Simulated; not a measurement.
Species: neutral francium. Configuration: [Rn] 6d1 (not the ground configuration). All-electron calculation, scalar-relativistic Kohn-Sham, PBE, spin-polarised, spherical densities, point nucleus; open shells are filled with parallel spins first (spin-orbit coupling, left out, can overturn this in heavy ions). Program: a radial shooting solver on a logarithmic mesh with Libxc functionals.

Radial electron density D(r) = 4 pi r^2 rho(r):

```
   r/bohr * D(r) (the largest magnitude, 167, reaches the edge; | marks zero)
 0.003176 |                     *
 0.003757 |                         *
 0.004444 |                             *
 0.005257 |                                *
 0.006268 |                                    *
 0.007415 |                                      *
 0.008772 |                                       *
  0.01038 |                                       *
  0.01237 |                                      *
  0.01464 |                                    *
  0.01731 |                                   *
  0.02048 |                                   *
  0.02442 |                                      *
  0.02889 |                                          *
  0.03418 |                                                *
  0.04043 |                                                     *
  0.04821 |                                                      *
  0.05703 |                                                   *
  0.06746 |                                             *
   0.0798 |                                          *
  0.09516 |                                             *
   0.1126 |                                                  *
   0.1332 |                                                   *
   0.1575 |                                             *
   0.1878 |                                   *
   0.2222 |                              *
   0.2628 |                                *
   0.3109 |                                   *
   0.3708 |                                 *
   0.4386 |                        *
   0.5188 |               *
   0.6137 |           *
   0.7318 |          *
   0.8657 |        *
    1.024 |      *
    1.211 |   *
    1.445 |  *
    1.709 | *
    2.021 | *
    2.391 |*
    2.851 |*
    3.373 *
     3.99 *
     4.72 *
    5.628 *
    6.658 *
    7.876 *
    9.316 *
    11.11 *
    13.14 *
    15.55 *
    18.39 *
    21.93 *
    25.94 *
```

D(r) has 4 maxima, at r = 0.00950, 0.0456, 0.127, 0.321 bohr, and minima at 0.0189, 0.0811, 0.228 bohr, inside which lie 1.86, 10.91, 30.04 electrons.

Timing: the run behind this needed 0.55 s (wall time) on one thread (processor not recorded).
